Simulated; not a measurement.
Species: Th76+. Configuration: [Ne] 3s2 3p2. All-electron calculation, non-relativistic Kohn-Sham, PBE, spin-polarised, spherical densities, point nucleus; open shells are filled with parallel spins first (spin-orbit coupling, left out, can overturn this in heavy ions); relativity is left out, which matters for an element this heavy. Program: a radial shooting solver on a logarithmic mesh with Libxc functionals.

Unscreened Slater integrals over Kohn-Sham orbitals (eV). They are taken over the spin-up orbitals.

integral    value
F0(3p,3p)  160.80
F2(3p,3p)  80.839
F0(3p,3s)  155.23
G1(3p,3s)  97.647
F0(3p,2p)  211.18
F2(3p,2p)  56.246
G0(3p,2p)  21.853
G2(3p,2p)  24.591
F0(3p,2s)  203.17
G1(3p,2s)  18.123
F0(3s,3s)  150.80
F0(3s,2p)  197.30
G1(3s,2p)  21.007
F0(3s,2s)  191.84
G0(3s,2s)  16.623
F0(2p,2p)  422.43
F2(2p,2p)  203.21
F0(2p,2s)  379.65
G1(2p,2s)  209.66
F0(2s,2s)  353.47

Derived for the open shells (J is the average intra-shell exchange parameter used in DFT+U). 3p: J = F2/5 = 16.17 eV.

The calculation behind this took 0.07 s of wall time on one thread (processor not recorded).
